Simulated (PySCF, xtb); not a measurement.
Si(Cl)2(H)(NHMe) (CH5Cl2NSi), SMILES CN[SiH](Cl)Cl. One conformer was computed; it need not be the lowest.

Harmonic wavenumbers (cm⁻¹) from xtb with GFN2-xTB at its own minimum, in rising order: 84, 131, 136, 145, 228, 321, 450, 473, 543, 664, 674, 823, 1071, 1108, 1163, 1358, 1422, 1485, 1495, 2251, 2936, 2994, 3041, 3446.

Task: What does PBE0-D3(BJ)/def2-SVP (PySCF) give at its own minimum? (Estimate from the structure and the level; the computed values follow.)

Result: 52, 115, 154, 180, 280, 315, 452, 536, 589, 785, 826, 860, 1098, 1139, 1175, 1398, 1451, 1465, 1497, 2301, 3025, 3108, 3140, 3637. Paired by order, the mean absolute difference is 53 cm⁻¹ and the zero-point energies are 40.7 and 42.3 kcal/mol.
